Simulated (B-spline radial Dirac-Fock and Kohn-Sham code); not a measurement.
Level of theory: ΔSCF Dirac-Fock with Breit, self-energy and vacuum polarisation, finite nucleus, configuration average; a radial finite-basis atomic code. The model has no electron correlation.

Q: An atom or ion in its tabulated ground configuration has these computed binding energies (the last is its least bound level). Which is it?

```tsv
level	binding energy (eV)
2p1/2	22641.2
3s	6751.1
3p1/2	6378.1
3d3/2	4859.8
4p3/2	2045.8
4d5/2	1728.6
4f7/2	1361.8
```

A: Np³³⁺: Z = 93 with 60 electrons, [Kr] 4d10 4f14.

Q: Identify the element and charge state from the binding energies below (tabulated ground configuration; the least bound level is included).

```
level  binding energy (eV)
   L2               8643.1
   M5               1360.1
   N1                484.2
   N4                228.2
   O1                106.0
   O2                79.45
 N6,7                62.65
```

A: Dy⁴⁺: Z = 66 with 62 electrons, [Xe] 4f8.

Q: Identify the element and charge state from the binding energies below (tabulated ground configuration; the least bound level is included).

```
level  binding energy (eV)
   L1              36971.2
   L2              36011.5
   L3              28850.1
   M1              13729.7
   M2              13313.2
   M3              11488.0
 M4,5              10711.2
```

A: Rf⁷⁸⁺: Z = 104 with 26 electrons, [Ar] 3d8.

Q: Identify the element and charge state from the binding energies below (tabulated ground configuration; the least bound level is included).

```csv
level,binding energy (eV)
1s,94062.3
2s,17893.6
2p3/2,14769.8
3p1/2,4794.7
4s,1877.3
4p1/2,1740.2
4f,1056.1
```

A: Po²⁹⁺: Z = 84 with 55 electrons, [Kr] 4d10 4f9. The hydrogen-like estimate √(E/Ry) = 83.1 for the K level lies 0.9 below Z (screening lowers it, relativity raises it); the outermost level, at 1056.1 eV, points to the charge.
